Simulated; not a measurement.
Candidate structures and what became of them. FH5OSi2, drawn as O[SiH2][SiH2]F. Multiplicity 1 throughout.

Each start was first relaxed at a cheaper level, as named. Atoms are numbered as in the pre-relaxed start A:

```xyz
9

O     -0.7952     1.0585     1.5913
Si     0.4591     0.2272     0.9093
Si    -0.1260    -0.7120    -1.1660
F     -0.5863     0.4749    -2.1551
H     -1.1678     1.7865     1.0917
H      0.7993    -0.8583     1.8632
H      1.6570     1.0965     0.7240
H      1.0248    -1.4115    -1.7983
H     -1.2648    -1.6618    -1.0600
```
Charge 0, spin multiplicity 1.

Level of theory: frozen-core MP2/def2-TZVP, restricted as run.

```json
[
 {"": "A", "start": "torsions set: O1-Si2-Si3-F4 = 0 deg, H5-O1-Si2-Si3 = -60 deg; pre-relaxed with PBE0-D3(BJ)/def2-TZVP", "first stationary point": "minimum", "final structure": "same bonds", "point group; torsions O1-Si2-Si3-F4, H5-O1-Si2-Si3 (°)": "C1; 58, -61", "ΔE (kcal/mol)": "0.1"},
 {"": "B", "start": "flat 2D drawing taken as the geometry; pre-relaxed with PBE0-D3(BJ)/def2-TZVP", "first stationary point": "saddle of order 3 (Cs; mode on H; against the end: Si–Si 2.51 against 2.35 Å; H–Si 1.53/1.55 against 1.48/1.49 Å; sorted bond angles differing by up to 73°; H–O–Si–H torsions 0/180° against 54/66°)", "final structure": "same bonds", "point group; torsions O1-Si2-Si3-F4, H5-O1-Si2-Si3 (°)": "C1; -68, 176", "ΔE (kcal/mol)": "0.0"},
 {"": "C", "start": "force-field geometry of the drawing; pre-relaxed with PBE0-D3(BJ)/def2-TZVP", "first stationary point": "minimum", "final structure": "same bonds", "point group; torsions O1-Si2-Si3-F4, H5-O1-Si2-Si3 (°)": "C1; 63, 58", "ΔE (kcal/mol)": "0.4"},
 {"": "D", "start": "torsions set: O1-Si2-Si3-F4 = 180 deg, H5-O1-Si2-Si3 = -120 deg; pre-relaxed with PBE0-D3(BJ)/def2-TZVP", "first stationary point": "minimum", "final structure": "same bonds", "point group; torsions O1-Si2-Si3-F4, H5-O1-Si2-Si3 (°)": "C1; 172, -69", "ΔE (kcal/mol)": "0.5"}
]
```

A symmetric start tends to keep its symmetry and may stop on a saddle point; such points were followed down their imaginary modes. ΔE is the electronic energy of the final structure above the lowest one found. Bonds are judged by distance (1.2 times the sum of covalent radii, 1.32 for bridging hydrogen, 1.5 where pieces are held stiffly; atoms across a flat four-ring of two O, N, S or halogen bridges, and doubly bridged s-block atoms, are not joined). A few starts can't show that the lowest structure is among them.
